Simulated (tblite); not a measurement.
C3H11NOSi2.
Atom-mapped SMILES: `[OH:1][Si@@H:2]1[CH2:3][SiH2:4][CH2:5][CH2:6][NH:7]1` (hydrogens: H8 on O1; H9 on Si2; H10, H11 on C3; H12, H13 on Si4; H14, H15 on C5; H16, H17 on C6; H18 on N7)

Computed with GFN2-xTB (tblite), gas phase: L-BFGS steps from a force-field or distance-geometry start until the largest atomic force falls under 0.01 eV/Å.

Geometry at step 8:
```
atom  x, y, z in Å
O1      1.0523   -2.3587    1.5813
Si2     0.9915   -1.1000    0.5377
C3      0.8277    0.5778    1.4000
Si4     0.2309    1.8132    0.0969
C5     -1.2110    0.9637   -0.8192
C6     -0.8860   -0.4015   -1.4129
N7     -0.4154   -1.3623   -0.4367
H8      0.2321   -2.5811    2.0162
H9      2.2629   -1.1866   -0.1942
H10     0.1276    0.5286    2.2310
H11     1.7655    0.8922    1.8493
H12     1.3167    2.0821   -0.8706
H13    -0.2485    3.0773    0.7171
H14    -1.5596    1.5826   -1.6471
H15    -2.0573    0.8413   -0.1443
H16    -0.1567   -0.2551   -2.2214
H17    -1.7984   -0.8188   -1.8570
H18    -0.4830   -2.2882   -0.8376
```

Question: What forces act on the atoms?

Answer: 
```csv
atom,Fx (eV/Å),Fy (eV/Å),Fz (eV/Å)
O1,-0.052,0.047,-0.083
Si2,0.080,-0.196,-0.016
C3,-0.087,0.098,-0.041
Si4,-0.044,0.141,-0.013
C5,-0.068,0.053,0.044
C6,-0.008,0.069,-0.056
N7,0.123,0.119,0.033
H8,0.092,-0.075,0.054
H9,-0.028,-0.054,0.134
H10,-0.150,-0.052,-0.043
H11,0.108,-0.026,-0.118
H12,-0.131,0.027,0.103
H13,0.095,-0.234,-0.161
H14,-0.012,0.086,0.057
H15,-0.020,0.047,0.096
H16,0.077,-0.065,-0.071
H17,0.004,0.052,-0.084
H18,0.021,-0.036,0.164
```

The largest, 0.30 eV/Å, acts on H13; the rms over all components is 0.089 eV/Å. The forces sum to zero within rounding, as they must for an isolated molecule in no field.

Question: Give the force on H13 in Eh/bohr and in nN.

Answer: 0.300 eV/Å ÷ 51.422 = 0.00582 Eh/bohr, and 0.300 eV/Å × 1.602 = 0.48 nN.

Question: How far is this geometry from the end of the optimisation?

Answer: 0.055 eV above it, and 0.095 Å rms away after alignment. The bonds farthest from their final lengths, with half the difference of the two atoms' forces along the bond (positive lengthens):

| bond | now (Å) | final (Å) | force along bond (eV/Å) |
| --- | --- | --- | --- |
| Si4–H13 | 1.487 | 1.470 | -0.21 |
| Si4–H12 | 1.479 | 1.470 | -0.08 |
| Si2–N7 | 1.731 | 1.723 | -0.06 |
| Si4–C5 | 1.908 | 1.901 | +0.01 |
| Si2–H9 | 1.470 | 1.464 | -0.09 |
| O1–Si2 | 1.636 | 1.631 | -0.12 |

The angle farthest from its final value is Si2–O1–H8, 116.0° against 120.2°.

The cost below is that of the whole relaxation. Hardware: one thread, Arm Neoverse V1 (aarch64), on a shared host. Cost: 0.44 s of wall time.
